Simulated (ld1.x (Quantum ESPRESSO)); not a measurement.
## radium (Ra): ultrasoft pseudisation with PBE, scalar-relativistic reference atom.

Ra, ultrasoft, made with ld1.x (Quantum ESPRESSO) 7.5 (PBE, scalar-relativistic). Core [Xe] 4f14 5d10, reference 6s2 6p6 6d0 7s1.75 7p0.25. Waves: 6s (bound): rcut 2.50, rcutus 2.85 bohr; 7s (bound): rcut 2.50, rcutus 2.85 bohr; 6p (bound): rcut 2.80, rcutus 3.70 bohr; 7p (bound): rcut 2.80, rcutus 3.70 bohr; 6d (bound, empty): rcut 3.65, rcutus 4.30 bohr; 6d channel at 4.2 Ry: rcut 3.65, rcutus 4.30 bohr. Local part: all-electron potential smoothed inside 2.35 bohr (lloc = -2). Core correction: a·sin(br)/r model core, default radius (core density twice the valence density). Augmentation charge: PSQ, radius 2.70 bohr.

Poles of the logarithmic derivatives, all-electron (AE) and pseudo (PS). s: poles at 0.3, 3.2 (AE) and 0.3, 2.6, 4.7 (PS) Ry. p: poles at -1.2, 1.1, 4.2 (AE) and -1.2, 1.1 (PS) Ry. d: poles at 0.2, 2.3 (AE) and 0.2, 2.3 (PS) Ry. Test radius 4.67 bohr.

- Configuration tests: test run stopped at test 3 of 7 (negative rho)
- Lowest eigenvalue of the overlap operator: -0.07 (p channel); it is negative, so in a basis up to 400 Ry S is not positive definite and the file is unfit for use
- Density cutoff estimated by the generator: 67 Ry

The ghost test of this file was not conclusive. Its overlap operator is not positive definite in a basis up to 400 Ry (lowest eigenvalue p -0.07), so the file is unfit for use: the generalised eigenproblem breaks down once the basis is large enough, and its test numbers describe a broken file.

Timing: the calculation behind this needed 1.5 s on one thread (processor not recorded).
